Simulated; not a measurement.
## Energy profile

The step: C₂H₆Zn ([CH3][Zn][CH3]) + HF → CH₃FZn ([CH3][Zn][F]) + CH₄; bonds formed: Zn1–F5, C2–H4; bonds broken: Zn1–C2, H4–F5 (atoms numbered as in the saddle structure below).

```tsv
atom	x (Å)	y (Å)	z (Å)
Zn1	-0.2935	-0.0690	-0.2098
C2	1.3105	1.0568	0.6267
C3	-1.3307	-1.6970	-0.3659
H4	0.4321	1.6075	-0.3334
F5	-0.4133	1.8004	-1.1128
H6	1.0409	0.9238	1.6782
H7	1.7488	2.0593	0.5594
H8	2.1183	0.3654	0.3723
H9	-2.3820	-1.4511	-0.5287
H10	-0.9814	-2.2845	-1.2180
H11	-1.2496	-2.3115	0.5321
```

Electronic energies by CCSD(T) at an estimated basis limit (MP2 extrapolated from triple and quadruple zeta, plus CCSD(T) − MP2 in triple zeta), on PBE0-D4/def2-TZVP structures; C$_{2}$H$_{7}$FZn, singlet; no counterpoise correction. Basis: def2-TZVPP and def2-QZVPP; cores frozen in the correlated methods. The 3s and 3p shells of Cu and Zn are frozen; filled d shells are correlated. Extrapolation: Hartree–Fock as exp(−7.88 √X), correlation as X^−2.97.

Task: Give the profile in kcal/mol, counted from the separated reactants. (To be estimated.)

Result: By the calculation:
| point | kcal/mol |
| --- | --- |
| separated: C$_{2}$H$_{6}$Zn (linked as [CH3][Zn][CH3]; Zn1, C2, C3, H6, H7, H8, H9, H10, H11; singlet) + HF (H4, F5; singlet) | 0.00 |
| start structure | -3.07 |
| saddle | 9.66 |
| end structure | -28.20 |
| separated: CH$_{3}$FZn (linked as [CH3][Zn][F]; Zn1, C3, F5, H9, H10, H11; singlet) + CH$_{4}$ (C2, H4, H6, H7, H8; singlet) | -26.28 |

The T1 diagnostic stays at or below 0.016.

For scale, one of the runs: CCSD(T)/def2-TZVPP, 255 basis functions, launched by `dft run in.yaml --threads 8 --pin off --events-out ev --progress --plain --max-ram 19148MiB`. Hardware: 8 CPU threads of an Arm Neoverse V2, shared host. Wall time 110 s; peak host memory 5.9 GiB.
